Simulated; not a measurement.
**Si29H36 with surface Si-H replaced by Si-OCH3: computed trends**

7 gas-phase species were relaxed and their properties computed with PBE0-D3(BJ)/def2-SVP // PBE-D3(BJ)/def2-SVP. The level after // gave the geometry.

Orbital energies are measured against the vacuum level. The ionisation energy is E(N − 1) − E(N) at the parent's geometry. The electron affinity is E(N) − E(N + 1) at the parent's geometry.

A: Si29H36 nanodot (65 atoms, charge 0, multiplicity 1)
B: Si29H35(OCH3)1 nanodot, groups spread as far apart as possible (69 atoms, charge 0, multiplicity 1)
C: Si29H34(OCH3)2 nanodot, groups spread as far apart as possible (73 atoms, charge 0, multiplicity 1)
D: Si29H32(OCH3)4 nanodot, groups spread as far apart as possible (81 atoms, charge 0, multiplicity 1)
E: Si29H30(OCH3)6 nanodot, groups spread as far apart as possible (89 atoms, charge 0, multiplicity 1)
F: Si29H27(OCH3)9 nanodot, groups spread as far apart as possible (101 atoms, charge 0, multiplicity 1)
G: Si29H24(OCH3)12 nanodot, groups spread as far apart as possible (113 atoms, charge 0, multiplicity 1)

```json
[
 {"species": "A", "HOMO (eV)": "-7.17", "LUMO (eV)": "-1.82", "HOMO–LUMO gap (eV)": "5.35", "vertical ionisation energy (Delta-SCF) (eV)": "8.06", "vertical electron affinity (Delta-SCF) (eV)": "0.94"},
 {"species": "B", "HOMO (eV)": "-6.97", "LUMO (eV)": "-1.85", "HOMO–LUMO gap (eV)": "5.12", "vertical ionisation energy (Delta-SCF) (eV)": "7.89", "vertical electron affinity (Delta-SCF) (eV)": "0.98"},
 {"species": "C", "HOMO (eV)": "-6.87", "LUMO (eV)": "-1.91", "HOMO–LUMO gap (eV)": "4.97", "vertical ionisation energy (Delta-SCF) (eV)": "7.78", "vertical electron affinity (Delta-SCF) (eV)": "1.05"},
 {"species": "D", "HOMO (eV)": "-6.80", "LUMO (eV)": "-1.89", "HOMO–LUMO gap (eV)": "4.91", "vertical ionisation energy (Delta-SCF) (eV)": "7.69", "vertical electron affinity (Delta-SCF) (eV)": "1.04"},
 {"species": "E", "HOMO (eV)": "-6.73", "LUMO (eV)": "-1.96", "HOMO–LUMO gap (eV)": "4.77", "vertical ionisation energy (Delta-SCF) (eV)": "7.61", "vertical electron affinity (Delta-SCF) (eV)": "1.12"},
 {"species": "F", "HOMO (eV)": "-6.68", "LUMO (eV)": "-2.03", "HOMO–LUMO gap (eV)": "4.65", "vertical ionisation energy (Delta-SCF) (eV)": "7.55", "vertical electron affinity (Delta-SCF) (eV)": "1.21"},
 {"species": "G", "HOMO (eV)": "-6.59", "LUMO (eV)": "-2.15", "HOMO–LUMO gap (eV)": "4.43", "vertical ionisation energy (Delta-SCF) (eV)": "–", "vertical electron affinity (Delta-SCF) (eV)": "–"}
]
```

The HOMO runs from -7.17 eV (A) to -6.59 eV (G), a spread of 0.58 eV. The LUMO runs from -2.15 eV (G) to -1.82 eV (A), a spread of 0.33 eV. The HOMO–LUMO gap runs from 4.43 eV (G) to 5.35 eV (A), a spread of 0.92 eV. The vertical ionisation energy (Delta-SCF) runs from 7.55 eV (F) to 8.06 eV (A), a spread of 0.51 eV. The vertical electron affinity (Delta-SCF) runs from 0.94 eV (A) to 1.21 eV (F), a spread of 0.27 eV. The vertical ionisation energy (Delta-SCF) plus ε(HOMO) averages 0.89 eV, a measure of how far orbital energies of this functional are from removal energies. The fundamental gap (ionisation energy minus electron affinity) exceeds the orbital gap by 1.75 eV on average.

PBE-D3(BJ)/def2-SVP minus the first level at the same geometries, species by species (eV):

```csv
species,HOMO–LUMO gap,vertical ionisation energy (Delta-SCF)
A,-1.57,-0.51
B,-1.67,-0.52
C,-1.69,-0.57
D,-1.67,-0.62
E,-1.67,-0.65
F,-1.69,-0.68
G,-1.70,–
```

The mean shift of the HOMO–LUMO gap is -1.66 eV. The mean shift of the vertical ionisation energy (Delta-SCF) is -0.59 eV. Orbital gaps move far more with the share of exact exchange than differences of total energies do.

Derived quantity: redistribution energy (mixed species minus the weighted end members), in kcal/mol. Level 1: PBE0-D3(BJ)/def2-SVP // PBE-D3(BJ)/def2-SVP. Level 2: PBE-D3(BJ)/def2-SVP.

```tsv
case	level 1	level 2
9 of 12 monohydride sites: Si29H27(OCH3)9 nanodot, groups spread as far apart as possible	0.2	0.4
1 of 12 monohydride sites: Si29H35(OCH3)1 nanodot, groups spread as far apart as possible	0.8	0.9
6 of 12 monohydride sites: Si29H30(OCH3)6 nanodot, groups spread as far apart as possible	1.1	2.1
2 of 12 monohydride sites: Si29H34(OCH3)2 nanodot, groups spread as far apart as possible	1.7	1.9
4 of 12 monohydride sites: Si29H32(OCH3)4 nanodot, groups spread as far apart as possible	1.7	2.9
```

At level 1 the values run from 0.2 to 1.7 kcal/mol. Level 2 differs from level 1 by 0.5 kcal/mol on average, and the order of the cases changes.

Limits: lone species in the gas phase, one start for each with no search for lower structures at the DFT level, no frequency check at the DFT level, no zero-point, thermal or spin–orbit terms unless named. A film or a solvent narrows the gap between ionisation and affinity.

Codes: unnamed code.
